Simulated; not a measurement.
# Energy profile

The step: CH₆Si ([CH3][SiH3]) + NH₃ + NH₃ → SiNH₅ ([NH2][SiH3]) + CH₄ + NH₃; bonds formed: Si1–N7, C2–H8, H6–N9; bonds broken: Si1–C2, H6–N7, H8–N9 (atoms numbered as in the saddle structure below).

```tsv
atom	x (Å)	y (Å)	z (Å)
Si1	-0.6103	0.1970	-0.9868
C2	1.3954	-0.5094	-0.8523
H3	-0.9890	0.3030	-2.4386
H4	0.0461	1.5832	-0.8382
H5	-0.9684	-1.2877	-0.7831
H6	-0.4838	0.1999	1.5223
N7	-1.7908	0.6385	0.2984
H8	0.8683	-0.2963	0.5408
N9	0.4991	-0.1440	1.6938
H10	1.6465	-1.5554	-0.6417
H11	1.2503	-0.4788	-1.9441
H12	2.2507	0.1528	-0.6743
H13	-2.6094	0.0467	0.3732
H14	-2.0556	1.6151	0.3430
H15	0.4985	-1.0159	2.2087
H16	1.0523	0.5515	2.1791
```

Electronic energies by CCSD(T) at an estimated basis limit (MP2 extrapolated from triple and quadruple zeta, plus CCSD(T) − MP2 in triple zeta), on PBE0-D4/def2-TZVP structures; CH12N2Si, closed shell; no counterpoise correction. Computed with an electronic-structure code (basis: def2-TZVPP and def2-QZVPP); correlated methods freeze the cores. Extrapolation: Hartree–Fock as exp(−7.88 √X), correlation as X^−2.97.

Q: Give the profile in kJ/mol, counted from the separated reactants. (An estimate is asked for; the value comes from the calculation.)

A: The calculation gives:
| point | kJ/mol |
| --- | --- |
| separated: CH6Si (linked as [CH3][SiH3]; Si1, C2, H3, H4, H5, H10, H11, H12; singlet) + NH3 (H6, N7, H13, H14; singlet) + NH3 (H8, N9, H15, H16; singlet) | 0.0 |
| start structure | -26.0 |
| saddle | 205.6 |
| end structure | -63.2 |
| separated: SiNH5 (linked as [NH2][SiH3]; Si1, H3, H4, H5, N7, H13, H14; singlet) + CH4 (C2, H8, H10, H11, H12; singlet) + NH3 (H6, N9, H15, H16; singlet) | -48.1 |

The T1 diagnostic stays at or below 0.010. The end structure is not quite a true minimum (one mode of 30i cm⁻¹).

For scale, one of the runs: CCSD(T)/def2-TZVPP, 303 basis functions, launched by `dft run in.yaml --threads 8 --pin off --events-out ev --progress --plain --max-ram 19148MiB`. Time: 2.6 min of wall clock on 8 CPU threads of an Arm Neoverse V2; the host was shared. Peak host memory: 11 GiB.
